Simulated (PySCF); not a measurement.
Constitutional and geometric isomers with formula C3H8Si. Gas-phase values, no solvent. One relaxed conformer stands for each flexible species; it need not be the lowest. Strings in code marks are SMILES.

Computed with PBE-D3(BJ)/def2-TZVP // PBE0-D3(BJ)/def2-TZVP (PySCF). All candidates: neutral, multiplicity 1. Delta-SCF ions had no search for a lower state. Excitations are Tamm–Dancoff values on a coarser integration grid. The basis has no diffuse functions, so Rydberg states are missing or too high.

```yaml
T1 excitation (TDA): 2.91 eV
vertical ionisation energy (Delta-SCF): 8.30 eV
LUMO: -1.46 eV
```

Q: Say which member has these values.
(A) `C=[SiH]CC` (C–Si–C–C torsion 0°)
(B) `C[C@@H]1C[SiH2]1`
(C) `C1C[SiH2]C1`
(D) `C=C[SiH2]C` (C–C–Si–C torsion 120°)

A: A, `C=[SiH]CC` (C–Si–C–C torsion 0°). The others give `C1C[SiH2]C1`: 6.00 eV, 9.59 eV, -0.36 eV; `C=C[SiH2]C` (C–C–Si–C torsion 120°): 4.37 eV, 9.68 eV, -1.37 eV; `C[C@@H]1C[SiH2]1`: 4.55 eV, 8.64 eV, -0.49 eV
